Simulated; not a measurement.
The gradient vanishes at this geometry of SiH2(Me)2 (point group C2v).

```xyz
11

Si     0.0474    -0.5523    -0.4704
C      1.4798     0.5924    -0.0369
C     -1.5229    -0.0916     0.4634
H      0.4240    -1.9678    -0.1452
H     -0.2130    -0.4887    -1.9466
H      1.2405     1.6360    -0.2891
H      2.3886     0.3115    -0.5883
H      1.7091     0.5471     1.0379
H     -2.3493    -0.7676     0.2009
H     -1.8369     0.9350     0.2239
H     -1.3675    -0.1539     1.5505
```
Charge 0, spin multiplicity 1.

Problem. A frequency calculation with PBE/def2-TZVP, unrestricted follows. What does it show?

Solution. Minimum. Harmonic wavenumbers (cm⁻¹): 151, 166, 202, 447, 565, 621, 638, 708, 833, 852, 862, 890, 924, 1231, 1238, 1403, 1406, 1413, 1417, 2139, 2139, 2973, 2973, 3051, 3052, 3055, 3055. No other multiplicity that converged ends lower. At this point <S²> = 0.00.
